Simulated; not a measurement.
Computed with an electronic-structure code on PBE0-D4/def2-TZVP structures; ΔE is electronic, products minus reactants. CBS: MP2 limit from def2 TZ/QZ plus the TZ coupled-cluster correction, frozen cores. This one scheme is used for every species. DFT in def2-TZVPP. B3LYP here is the variant with VWN-RPA as its local correlation; programs differ in this. One conformer a species, not always the lowest.

Consider the formal hydrolysis of a B–C bond: `NBCCN` + H₂O → `NBO` + `CCN`.

| level | ΔE (kJ/mol) | difference from CCSD(T)/CBS |
| --- | --- | --- |
| PBE0-D4 | -117.2 | -2.5 |
| B3LYP-D4 | -123.1 | -8.4 |
| ωB97X-V | -120.3 | -5.6 |
| B2PLYP | -126.3 | -11.6 |
| PBE | -121.3 | -6.6 |
| r2SCAN | -125.0 | -10.3 |
| PBE0 | -121.7 | -7.0 |
| B3LYP | -130.6 | -15.9 |
| HF/def2-QZVPP | -137.8 | -23.1 |
| MP2/def2-QZVPP | -115.1 | -0.4 |
| CCSD(T)/CBS | -114.7 | 0 |

Largest T1 diagnostic among the species: 0.012.

In def2-TZVPP, CCSD(T) changes the Hartree–Fock value by +20.6 kJ/mol (the triples alone add +2.1 kJ/mol) and MP2 changes it by +21.2 kJ/mol. The D4 term adds +7.5 kJ/mol with B3LYP and +4.4 kJ/mol with PBE0; it sums over pairs of atoms, weighted by their polarisabilities, and B3LYP, whose exchange is more repulsive, gets the larger term.

CCSD(T)/CBS has its own doubt, a few kJ/mol and more with outer-core shells, so smaller differences from it don't rank the levels.

Wall times of runs on species here (3 to 14 atoms): PBE0-D4/def2-TZVPP single point (4 runs), 0.2 to 2 s each on 2 to 4 threads; PBE0-D4/def2-TZVP vibrational analysis (3 runs), 0.8 to 62 s each on 2 threads. The processor was Intel Xeon Platinum 8581C (where recorded). Some hosts were shared with other jobs. The program was a development build.
